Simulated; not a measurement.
The structure below was handed to an optimiser as a first guess. C2H9ClSi2 (intended: SMILES [SiH3]CC[SiH2]Cl), force-field geometry of the drawing.

```xyz
14

Si    -2.2353    -0.3440     0.1827
C     -0.4245    -0.5803    -0.2329
C      0.3896     0.6398     0.1920
Si     2.2011     0.4145    -0.2320
Cl     2.9923    -1.1918     0.8545
H     -2.7494     0.8394    -0.5226
H     -2.3840    -0.1549     1.6333
H     -2.9913    -1.5329    -0.2375
H     -0.0613    -1.4871     0.2957
H     -0.3344    -0.7376    -1.3289
H      0.3028     0.7958     1.2885
H      0.0200     1.5459    -0.3338
H      2.9349     1.6408     0.1132
H      2.3395     0.1523    -1.6722
```
Charge 0, spin multiplicity 1.

Question: Does this structure survive relaxation with B3LYP (VWN5)/def2-TZVP, restricted as run, and what comes out?

Answer: After 9 energy evaluations the energy has fallen by 1.96 kcal/mol and the intended bonds are there. The end point (C1): minimum.

Final geometry:
```xyz
14

Si    -2.2858    -0.3614     0.1867
C     -0.4560    -0.5823    -0.2205
C      0.4202     0.6246     0.1755
Si     2.2416     0.4448    -0.2327
Cl     3.0491    -1.1705     0.7956
H     -2.8266     0.8259    -0.5227
H     -2.4630    -0.1517     1.6457
H     -3.0643    -1.5566    -0.2233
H     -0.1001    -1.4869     0.2820
H     -0.3664    -0.7814    -1.2937
H      0.3319     0.8316     1.2471
H      0.0759     1.5338    -0.3335
H      3.0043     1.6474     0.1696
H      2.4391     0.1825    -1.6759
```

Bonds are judged by distance (1.2 times the sum of covalent radii, 1.32 for bridging hydrogen, 1.5 where pieces are held stiffly; atoms across a flat four-ring of two O, N, S or halogen bridges, and doubly bridged s-block atoms, are not joined).
